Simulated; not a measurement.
Ac2.6+, 86.4 electrons, occupied as [Rn] 7s0.4 (fractional occupations, a model configuration). Method: Dirac Kohn-Sham, PBE, spin-unpolarised, spherical densities, finite nucleus; Fermi nuclear charge, rms radius 5.6697 fm; computed with a radial shooting solver on a logarithmic mesh with Libxc functionals. Some entries of the table are withheld. Estimate them.

orbital  occ.  eigenvalue (Ry)  <r> (bohr)  <r^2> (bohr^2)
1s1/2       2        -7847.871     0.01434       0.0002874
2s1/2       2        -1448.495     0.05946        0.004257
2p1/2       2        -1396.396     0.04833        0.002951
2p3/2       4        -1157.565     0.05815        0.004120
3s1/2       2        -362.1739      0.1547         0.02752
3p1/2       2        -338.2588         (1)         0.02479
3p3/2       4        -283.7267         (2)         0.03097
3d3/2       4              (3)         (4)         0.02335
3d5/2       6              (5)         (6)         0.02500
4s1/2       2        -90.99799      0.3376          0.1288
4p1/2       2        -80.28763      0.3365          0.1290
4p3/2       4        -66.31933      0.3724          0.1575
4d3/2       4        -49.01300      0.3710          0.1587
4d5/2       6        -46.42282      0.3819          0.1680
4f5/2       6        -23.74682      0.3761          0.1665
4f7/2       8        -23.09445      0.3816          0.1714
5s1/2       2        -20.57570      0.7151          0.5718
5p1/2       2        -16.53818      0.7479          0.6283
5p3/2       4        -13.40516      0.8279          0.7694
5d3/2       4              (7)      0.9444           1.014
5d5/2       6              (8)      0.9739           1.079
6s1/2       2              (9)       1.594           2.835
6p1/2       2         -3.18277       1.783           3.560
6p3/2       4         -2.66981       1.994           4.450
7s1/2     0.4         -1.32755       3.590           14.30

Answer. 
(1) 3p1/2 <r> (bohr): 0.1455
(2) 3p3/2 <r> (bohr): 0.1632
(3) 3d3/2 eigenvalue (Ry): -244.9677
(4) 3d3/2 <r> (bohr): 0.1410
(5) 3d5/2 eigenvalue (Ry): -233.7152
(6) 3d5/2 <r> (bohr): 0.1463
(7) 5d3/2 eigenvalue (Ry): -7.49971
(8) 5d5/2 eigenvalue (Ry): -7.04565
(9) 6s1/2 eigenvalue (Ry): -4.31511

The calculation behind this needed 0.14 s of wall time on one thread (processor not recorded).
